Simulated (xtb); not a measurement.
norbornene (C7H10), singlet, at a GFN2-xTB geometry. Base run: GFN2-xTB run with xtb.

Input for xtb:
```
$ xtb mol.xyz --gfn 2 --chrg 0 --uhf 0 --json

# file mol.xyz
17

C      1.32272087     0.39661170    -0.60874745
C      0.65583113     1.35910106     0.01395122
C     -0.43951356     0.70426990     0.81546597
C     -1.46376090     0.19257323    -0.22539064
C     -0.68939898    -0.92502547    -0.94843992
C      0.68183838    -0.91412254    -0.23158024
C      0.24857962    -0.60772382     1.20556367
H      2.12640607     0.49233259    -1.31606908
H      0.78895133     2.42261564    -0.06724000
H     -0.87275457     1.30119303     1.61455339
H     -1.77485822     0.98803604    -0.90137047
H     -2.34972375    -0.19703434     0.27552267
H     -0.58178691    -0.73386547    -2.01538361
H     -1.17515213    -1.89223615    -0.82121665
H      1.28069447    -1.80677471    -0.39619861
H      1.09152160    -0.45950682     1.87923150
H     -0.43107726    -1.34886421     1.62323525
```

Variants of this job, named by their change:

```
change                         ΔE vs base (eV)  SCF cycles  dipole (D)
-----------------------------  ---------------  ----------  ----------
base                                      0.00           9        0.44
charge = 0; multiplicity = 3              5.09           9        1.05
charge = 2; multiplicity = 1             33.00          13           -
charge = 0; multiplicity = 5             17.88          11        0.97
charge = -1; multiplicity = 2            -1.63          10           -
charge = 1; multiplicity = 4             18.98          11           -
charge = 1; multiplicity = 2             13.63          14           -
```

All states are at the same geometry, so the differences are vertical. In GFN-xTB differences between charges lack an empirical shift and aren't ionisation energies, and spin states lack spin polarisation.
